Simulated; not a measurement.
The numbers below are computed, except where a source is named.
Question: These are the eigenvalues of the occupied orbitals of an atom or ion with whole-number occupations (eV). Level of theory: Dirac Kohn-Sham, BLYP, spin-unpolarised, spherical densities, finite nucleus; Fermi nuclear charge, rms radius of each element as measured or else 0.836 A^(1/3) + 0.57 fm (a radial shooting solver on a logarithmic mesh with Libxc functionals).

| orbital | eigenvalue |
|---|---|
| 1s1/2 | -101137.0 |
| 2s1/2 | -18507.48 |
| 2p1/2 | -17826.92 |
| 2p3/2 | -14917.40 |
| 3s1/2 | -4584.799 |
| 3p1/2 | -4273.144 |
| 3p3/2 | -3612.994 |
| 3d3/2 | -3104.529 |
| 3d5/2 | -2966.933 |
| 4s1/2 | -1129.288 |
| 4p1/2 | -990.8873 |
| 4p3/2 | -823.8524 |
| 4d3/2 | -599.2741 |
| 4d5/2 | -568.1928 |
| 4f5/2 | -274.5722 |
| 4f7/2 | -266.9498 |
| 5s1/2 | -247.7052 |
| 5p1/2 | -196.7705 |
| 5p3/2 | -160.8842 |
| 5d3/2 | -87.1719 |
| 5d5/2 | -82.1705 |
| 6s1/2 | -53.8562 |
| 6p1/2 | -40.3418 |
| 6p3/2 | -34.8853 |

Which element is it, and in what charge state? The configuration may be excited. Open shells, if any, fill j = l - 1/2 first.

Answer: Z = 87, francium, charge +3: Fr3+ in [Hg] 6p4. The list shows which subshells hold electrons but not how many an open one holds; the 1s level, -3716.7 hartree, gives Z - s = 86.2 by -(Z - s)^2/2, which with screening and relativity narrows Z to a few neighbours, and the depths of the outer levels then fix element, charge and occupations together.

Time and hardware: the run behind this needed 0.19 s (wall time) on one thread (processor not recorded).
